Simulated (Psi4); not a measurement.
Here is a job for Psi4: trimethylsilane with its Si–H bond stretched far beyond equilibrium, run as a spin-restricted singlet.
```
memory 2 GB

molecule {
0 1
  Si    0.04227581    0.17410565    0.35767998
  C    -0.94677323    1.32330318   -0.79306653
  C     1.75998590   -0.15337865   -0.39419538
  C    -0.88714883   -1.47441790    0.56171541
  H     0.29172042    1.20140050    2.46813876
  H    -1.08207267    0.88244973   -1.77698739
  H    -1.93349276    1.53106784   -0.39013129
  H    -0.44225768    2.27526120   -0.92863343
  H     2.35085242   -0.80627152    0.24121477
  H     1.68499224   -0.62713212   -1.36922950
  H     2.31726365    0.76979478   -0.52198718
  H    -1.02111986   -1.97760373   -0.39202130
  H    -1.87270611   -1.32118853    0.99105908
  H    -0.34788226   -2.15306147    1.21575889
}

set basis 6-31g

energy('pbe0')
print_variables()
```

Task: Give the dipole moment at the level PBE0/6-31G (Psi4 1.11).

Result: 2.39 D

Task: What is the computed nuclear repulsion energy (PBE0/6-31G)?

Result: 170.9304 Eh

Task: Give the total energy at the level PBE0/6-31G.

Result: -11141.1061 eV

Task: Predict the number of basis functions from PBE0/6-31G.

Result: 60
